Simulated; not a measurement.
Reactions of `O=C1O[Si]1(O)F`.

Program: an electronic-structure code. Geometries: PBE0-D4/def2-TZVP. ΔE: electronic, gas phase. CCSD(T)/CBS adds triple-zeta CCSD(T) − MP2 to the extrapolated MP2 energy (def2 sets, frozen cores). This one scheme is used for every species, atoms too. For atomizations the MP2-based limit and the directly extrapolated one differ by several kJ/mol either way, and by 10 to 25 for some Ge, Se and Sn compounds, so smaller differences from it don't rank the levels. Functionals use def2-TZVPP. Open shells (•) are unrestricted, without spin–orbit coupling. Spin–orbit coupling would lower the free atoms: a little for C, F, O, Si. Bonds to Ge are less sure, by a few kJ/mol each and by 10 to 20 or more in all where they break to atoms, as the def2 sets lack core-valence functions. Scalar relativity is left out up to krypton. Each species was taken in one conformer, which may not be the lowest.

```
                                                               reaction  HF/CBS(def2) (eV)  PBE-D4 (eV)  r2SCAN-D4 (eV)  PBE0-D4 (eV)  CCSD(T)/CBS(def2) (eV)
                           `O=C1O[Si]1(O)F` + H₂ → `O=C1O[SiH]1F` + H₂O               0.96         0.96            1.09          0.96                    1.00
`O=C1O[Si]1(O)F` + `NB(F)[SiH2]Cl` → `O=C1O[Si]1(F)F` + `NB(O)[SiH2]Cl`               0.04        -0.05           -0.04         -0.03                   -0.04
       `O=C1O[Si]1(O)F` + `C[S][GeH]` → `O=C1O[SiH]1F` + `C[S][Ge][OH]`               0.51         0.32            0.41          0.40                    0.41
                           `O=C1O[Si]1(O)F` → C• + F• + H• + 3 O• + Si•              21.80        34.91           33.78         33.29                   33.54
                        `O=C1O[Si]1(O)F` + H–F → `O=C1O[Si]1(F)F` + H₂O              -0.28        -0.24           -0.26         -0.22                   -0.24
```

Largest T1 diagnostic: 0.017, for `O=C1O[SiH]1F`.

Wall times of runs on species here (2 to 10 atoms): PBE-D4/def2-TZVPP single point (10 runs), 0.1 to 4.2 s each on 2 to 4 threads; r2SCAN-D4/def2-TZVPP single point (10 runs), 0.2 to 11 s each on 2 to 4 threads; CCSD(T)/def2-TZVPP single point (10 runs), 0.1 s to 2.4 min each on 2 to 4 threads, plus one NVIDIA H100 GPU for one of the runs; PBE0-D4/def2-TZVP vibrational analysis (8 runs), 0.15 s to 2.1 min each on 2 to 4 threads. They ran on various AMD EPYC, Arm Neoverse and Intel Xeon processors (where recorded). Some hosts and some GPUs were shared with other jobs. The program was a development build.
